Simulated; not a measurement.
The numbers below are computed, except where a source is named.
Ni3+, 25 electrons, occupied as [Ar] 3d7. Level of theory: Dirac Kohn-Sham, B86b exchange with PBE correlation, spin-unpolarised, spherical densities, finite nucleus; open shells are shared between the two j in proportion to 2j + 1; Fermi nuclear charge, rms radius 3.7757 fm (a radial shooting solver on a logarithmic mesh with Libxc functionals).

Unscreened Slater integrals over Kohn-Sham orbitals (cm^-1). Large and small components are both included.

integral,value
"F0(3d5/2,3d5/2)",225970
"F2(3d5/2,3d5/2)",105080
"F4(3d5/2,3d5/2)",65472
"F0(3d5/2,3d3/2)",226490
"F2(3d5/2,3d3/2)",105310
"G2(3d5/2,3d3/2)",105210
"G4(3d5/2,3d3/2)",65556
"F0(3d5/2,3p3/2)",239630
"F2(3d5/2,3p3/2)",113610
"G1(3d5/2,3p3/2)",140250
"G3(3d5/2,3p3/2)",85320
"F0(3d5/2,3p1/2)",241020
"G3(3d5/2,3p1/2)",85790
"F0(3d3/2,3d3/2)",227030
"F2(3d3/2,3d3/2)",105550
"F0(3d3/2,3p3/2)",240220
"F2(3d3/2,3p3/2)",113880
"G1(3d3/2,3p3/2)",140480
"G3(3d3/2,3p3/2)",85474
"F0(3d3/2,3p1/2)",241620
"G1(3d3/2,3p1/2)",141540
"F0(3p3/2,3p3/2)",256820
"F2(3p3/2,3p3/2)",128470
"F0(3p3/2,3p1/2)",258400
"G2(3p3/2,3p1/2)",129130
"F0(3p1/2,3p1/2)",260020

Time and hardware: the run behind this needed 0.07 s of wall time on one thread of Arm Neoverse V2. The host was shared with other jobs, which can slow a run.
